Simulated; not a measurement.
All-electron atom: Dy2+ in [Xe] 4f10. All-electron calculation, scalar-relativistic Kohn-Sham, PBEsol, spin-polarised, spherical densities, finite nucleus; open shells are filled with parallel spins first (spin-orbit coupling, left out, can overturn this in heavy ions); Fermi nuclear charge, rms radius 5.2218 fm. Program: a radial shooting solver on a logarithmic mesh with Libxc functionals.

Unscreened Slater integrals over Kohn-Sham orbitals (eV). They are taken over the spin-up orbitals. Empty in this configuration: 6s.

integral     value
F0(4f,4f)   30.114
F2(4f,4f)   13.920
F4(4f,4f)   8.6600
F6(4f,4f)   6.2099
F0(4f,5p)   19.193
F2(4f,5p)   6.6282
G2(4f,5p)   3.6425
G4(4f,5p)   2.7562
F0(4f,5s)   21.741
G3(4f,5s)   4.2284
F0(4f,6s)   9.4278
G3(4f,6s)  0.40565
F0(5p,5p)   16.079
F2(5p,5p)   8.6359
F0(5p,5s)   17.293
G1(5p,5s)   11.490
F0(5p,6s)   8.9381
G1(5p,6s)  0.78386
F0(5s,5s)   18.909
F0(5s,6s)   9.1063
G0(5s,6s)  0.42246
F0(6s,6s)   7.2638

Derived for the open shells (J is the average intra-shell exchange parameter used in DFT+U). 4f: F4/F2 = 0.622, F6/F2 = 0.446, J = (286 F2 + 195 F4 + 250 F6)/6435 = 1.122 eV.

The run behind this needed 0.37 s (wall time) on one thread (processor not recorded).
